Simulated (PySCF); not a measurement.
## Two-component Hartree-Fock for Hs⁹⁸⁺ (hassium, charge +98)

Start: [Ne]. Calculated with PySCF 2.14 in an even-tempered Gaussian basis (16 s from 27 bohr⁻², ratio 2.6; 14 p from 35 bohr⁻², ratio 2.6; 6 d from 36 bohr⁻², ratio 2.8; 3 f from 730 bohr⁻², ratio 2.8): generalised Hartree-Fock with the X2C-1e Hamiltonian and a Gaussian nucleus; spin-orbit coupling (SO) screened by Boettger's factors.

```json
{"spinor shell": "1s1/2", "electrons": "2", "ε, screened SO (eV)": "-185824.1", "weight of nominal j (screened SO)": "1.000", "rms radius, screened SO (bohr)": "0.0116"}
{"spinor shell": "2s1/2", "electrons": "2", "ε, screened SO (eV)": "-45921.3", "weight of nominal j (screened SO)": "1.000", "rms radius, screened SO (bohr)": "0.0469"}
{"spinor shell": "2p1/2", "electrons": "2", "ε, screened SO (eV)": "-45036.7", "weight of nominal j (screened SO)": "1.000", "rms radius, screened SO (bohr)": "0.0385"}
```

Question: Where does 2p3/2 lie, and what is the 2p spin-orbit splitting (screened SO)?

Answer: At -35988.1 eV, 9048.6 eV above 2p1/2.

```tsv
quantity	screened SO
E (hartree)	-26808.81432
M_J	0
⟨J²⟩	0.000
⟨L²⟩	0.223
⟨S²⟩	0.223
```

Breit and QED terms are absent; they matter most for the inner s and p1/2 levels.

Densities and radii are taken from the X2C orbitals without a picture-change correction, which distorts them close to the nucleus.
